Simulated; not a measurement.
Reactions of C$_{2}$H$_{4}$FGeNO, SMILES `[CH3][GeH]([F])[N]=C=O`.

Gas-phase electronic energies from the program, PBE0-D4/def2-TZVP geometries. CBS: MP2 limit from def2 TZ/QZ plus the TZ coupled-cluster correction, frozen cores. This one scheme is used for every species, atoms too. DFT in def2-TZVPP. No spin–orbit coupling; open shells (•) take unrestricted orbitals. Spin–orbit coupling would lower the free atoms: a little for C, F, O; clearly for Ge. For Ge, Se outer-core shells are correlated without core-valence functions, so the limit isn't a true one: a few kJ/mol of doubt a bond, and 10 to 20 or more in all where bonds break to atoms. Scalar relativity is left out up to krypton. One conformer a species, not always the lowest.

```
                                                                           reaction  ωB97X-V (kJ/mol)  B2PLYP (kJ/mol)  PBE0-D4 (kJ/mol)
                         `[CH3][GeH]([F])[N]=C=O` + H₂ → `[CH3][GeH2][F]` + `N=C=O`                40               39                36
                        `[CH3][GeH]([F])[N]=C=O` → 2 C• + F• + Ge• + 4 H• + N• + O•              4104             4057              4093
`[CH3][GeH]([F])[N]=C=O` + `[AlH2][BH]Cl` → `O=C=[N][GeH]([F])[Cl]` + `C[BH][AlH2]`                24               26                23
                `[CH3][GeH]([F])[N]=C=O` + `CCO` → `CC[O][GeH]([CH3])[F]` + `N=C=O`                 8                8                10
                                   `[CH3][GeH]([F])[N]=C=O` → `C[O][GeH]([F])[C]#N`               131              128               152
                                `[CH3][GeH]([F])[N]=C=O` → `[CH3][Ge][F]` + `N=C=O`               174              158               167
          `[CH3][GeH]([F])[N]=C=O` + `CCOBCl` → `CC[O][GeH]([CH3])[F]` + `O=C=NBCl`                50               48                47
  `[CH3][GeH]([F])[N]=C=O` + `FC[SiH2]F` → `[CH3][GeH]([F])[CH2]F` + `O=C=N[SiH2]F`               -35              -37               -37
                 `[CH3][GeH]([F])[N]=C=O` + H₂Se → `[CH3][GeH]([F])[SeH]` + `N=C=O`                -4               -5               -14
                  `[CH3][GeH]([F])[N]=C=O` + NH₃ → `[CH3][GeH]([NH2])[F]` + `N=C=O`                35               36                34
```

(1) Give the CCSD(T)/CBS values in the same order. (Estimate.)

Largest T1 diagnostic: 0.018, for `N=C=O`.

## Answers

(1) The program gave: 43, 4081, 31, 8, 114, 165, 49, -37, -7, 36 kJ/mol.

Wall times of runs on species here (2 to 15 atoms): PBE0-D4/def2-TZVPP single point (20 runs), 0.05 to 6 s each on 2 to 4 threads, plus one NVIDIA H100 GPU for one of the runs; wB97X-V/def2-TZVPP single point (20 runs), 0.15 to 12 s each on 2 to 4 threads, plus one NVIDIA H100 GPU for one of the runs; CCSD(T)/def2-TZVPP single point (20 runs), 0.1 s to 6.8 min each on 2 to 4 threads, plus one NVIDIA H100 GPU for one of the runs; PBE0-D4/def2-TZVP vibrational analysis (18 runs), 0.15 s to 3.6 min each on 2 to 4 threads. They ran on various AMD EPYC, Arm Neoverse and Intel Xeon processors (where recorded). Some hosts and some GPUs were shared with other jobs. The program was a development build.
